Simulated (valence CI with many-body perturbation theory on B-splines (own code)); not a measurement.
Energy levels of Th25+

Computed by valence CI with perturbative core correlation (CI+MBPT): five valence electrons over a frozen Dirac-Fock core [Kr] 4d10 4f14, a basis of 11 s, 11 p, 10 d, 8 f, 5 g, 2 h functions for each j, with the one-electron correlation potential Σ1, the two-electron term Σ2, the three-electron term Σ3, Breit, model QED; selected CI, second order for the rest, scaled by the run's own slope (own B-spline code, finite nucleus).

No measured levels were compared; by estimate levels hold to about 250 cm⁻¹ or 0.2 % of their energy and the worst to 1 %, as in measured heavy ions of charge 2 to 7; those with d or f electrons hold less well. The list stops below the first excitations out of the core.

Levels 1 to 10 of 10, with energies above the lowest level, (5s^2 5p1/2^2 5p3/2) J=3/2. "Leading %" is the weight of the configuration and term that name the level; weights of strongly mixed levels are sums over their largest components and can fall short. In the jj column 3d3/2^4 stands for four electrons in 3d with j = 3/2.

```tsv
No.	Configuration	Term	J	E (eV)	Leading %	g	Second component	Leading jj
1	5s2 5p3	2P°	3/2	0.00	47	1.364	26 % 5s2 5p3 2D°	5s^2 5p1/2^2 5p3/2 (99 %)
2	5s2 5p3	4S°	3/2	54.64	54	1.458	44 % 5s2 5p3 2D°	5s^2 5p1/2 5p3/2^2 (99 %)
3	5s2 5p3	2D°	5/2	57.79	99	1.198		5s^2 5p1/2 5p3/2^2 (99 %)
4	5s2 5p3	2P°	1/2	61.79	99	0.663		5s^2 5p1/2 5p3/2^2 (99 %)
5	5s2 5p2 5d	2D	3/2	97.13	38	0.792	34 % 5s2 5p2 5d 4F	5s^2 5p1/2^2 5d3/2 (97 %)
6	5s2 5p2 5d	2D	5/2	109.58	23	1.281	16 % 5s 5p4 4P	5s^2 5p1/2^2 5d5/2 (76 %)
7	5s2 5p3	2P°	3/2	117.06	52	1.307	28 % 5s2 5p3 2D°	5s^2 5p3/2^3 (98 %)
8	5s 5p4	4P	5/2	118.49	55	1.407	20 % 5s 5p4 2D	5s 5p1/2^2 5p3/2^2 (74 %)
9	5s 5p4	2S	1/2	125.41	58	2.105	30 % 5s 5p4 4P	5s 5p1/2^2 5p3/2^2 (94 %)
10	5s 5p4	2P	3/2	126.40	40	1.177	34 % 5s 5p4 2D	5s 5p1/2^2 5p3/2^2 (90 %)
```

The ionisation energy to 5s2 5p2 3P_0 of the next ion comes out as 726.17 eV (NIST: 750 ± 40 eV (theoretical)). All 10 levels together are meant to be complete up to 130.80 eV.

Timing: the run behind this took 2.1 min (wall time) on one thread of Arm Neoverse V2. The host was shared with other jobs, which can slow a run.
